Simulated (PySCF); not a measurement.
Ga(H)(Cl)2(OH2) (Cl2GaH3O), SMILES O.[Cl][GaH][Cl] (of its parts, which are bonded in the computed structure), neutral, multiplicity 1. Atoms are numbered in the order given.

```xyz
7

Ga     0.5888    -0.0457     0.0000
H      2.1088    -0.3502     0.0000
Cl    -0.4339     0.6066    -1.8294
Cl    -0.4339     0.6066     1.8294
O     -0.4442    -1.8982     0.0000
H     -1.0279    -1.8364     0.7778
H     -1.0279    -1.8364    -0.7778
```

The structure is a stationary point at B3LYP-D3(BJ)/def2-SVP. The structure was generated by enumeration; whether it is a known compound was not checked.

The numbers are results of M06-2X/def2-TZVP in PySCF, not measurements.

ESP charges are fitted to the potential on shells at 1.4 to 2.0 van der Waals radii. Atomic charges (e):

```tsv
atom	ESP fit	IAO
Ga1	0.59	0.77
H2	___	-0.16
Cl3	-0.33	-0.39
Cl4	-0.33	-0.39
O5	___	-0.61
H6	___	0.40
H7	___	0.40
```

Task: Complete the blanks. (Estimate from the structure and the level; the computed values follow.)

Result: 
- H2, ESP fit: -0.12
- O5, ESP fit: -0.58
- H6, ESP fit: 0.39
- H7, ESP fit: 0.39
